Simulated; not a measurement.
Reactions of C$_{2}$H$_{4}$BClO, SMILES `ClBC1CO1`.

Program: an electronic-structure code. Geometries: PBE0-D4/def2-TZVP. ΔE: electronic, gas phase. CCSD(T)/CBS adds triple-zeta CCSD(T) − MP2 to the extrapolated MP2 energy (def2 sets, frozen cores). This one scheme is used for every species. DFT in def2-TZVPP. For Se outer-core shells are correlated without core-valence functions, which leaves a few kJ/mol of doubt a bond. Scalar relativity is left out up to krypton. One conformer a species, not always the lowest.

```json
{"reaction": "`ClBC1CO1` + CH₃OH → `COBCl` + `C1CO1`", "RPA@PBE/def2-TZVPP (kcal/mol)": "-31.9", "MP2/CBS(def2) (kcal/mol)": "-31.5", "B2PLYP (kcal/mol)": "-33.2", "CCSD(T)/CBS(def2) (kcal/mol)": "-31.7"}
{"reaction": "`ClBC1CO1` + `CC=O` → `O=CCC1CO1` + `BCl`", "RPA@PBE/def2-TZVPP (kcal/mol)": "8.2", "MP2/CBS(def2) (kcal/mol)": "10.3", "B2PLYP (kcal/mol)": "10.4", "CCSD(T)/CBS(def2) (kcal/mol)": "9.8"}
{"reaction": "`ClBC1CO1` + `C[SeH]` → `C[Se]BCl` + `C1CO1`", "RPA@PBE/def2-TZVPP (kcal/mol)": "-16.4", "MP2/CBS(def2) (kcal/mol)": "-18.1", "B2PLYP (kcal/mol)": "-16.4", "CCSD(T)/CBS(def2) (kcal/mol)": "-17.0"}
{"reaction": "`ClBC1CO1` + H₂Se → `ClB[SeH]` + `C1CO1`", "RPA@PBE/def2-TZVPP (kcal/mol)": "-15.1", "MP2/CBS(def2) (kcal/mol)": "-16.3", "B2PLYP (kcal/mol)": "-15.2", "CCSD(T)/CBS(def2) (kcal/mol)": "-15.4"}
{"reaction": "`ClBC1CO1` + H₂ → `C1CO1` + `BCl`", "RPA@PBE/def2-TZVPP (kcal/mol)": "-2.3", "MP2/CBS(def2) (kcal/mol)": "0.5", "B2PLYP (kcal/mol)": "-2.3", "CCSD(T)/CBS(def2) (kcal/mol)": "-1.0"}
```

Largest T1 diagnostic: 0.014, for `CC=O`.

Wall-clock times of runs on species here (2 to 12 atoms): PBE0-D4/def2-TZVPP single point (12 runs), 0.05 to 4.4 s each; PBE0-D4/def2-TZVP relaxation (12 runs), 0.15 to 76 s each; CCSD(T)/def2-TZVPP single point (12 runs), 0.1 s to 2.8 min each; PBE0-D4/def2-TZVP vibrational analysis (12 runs), 0.15 s to 3.1 min each. They ran on 2 to 4 threads of various AMD EPYC, Arm Neoverse and Intel Xeon processors (where recorded). Some hosts were shared, and the program was a development build.
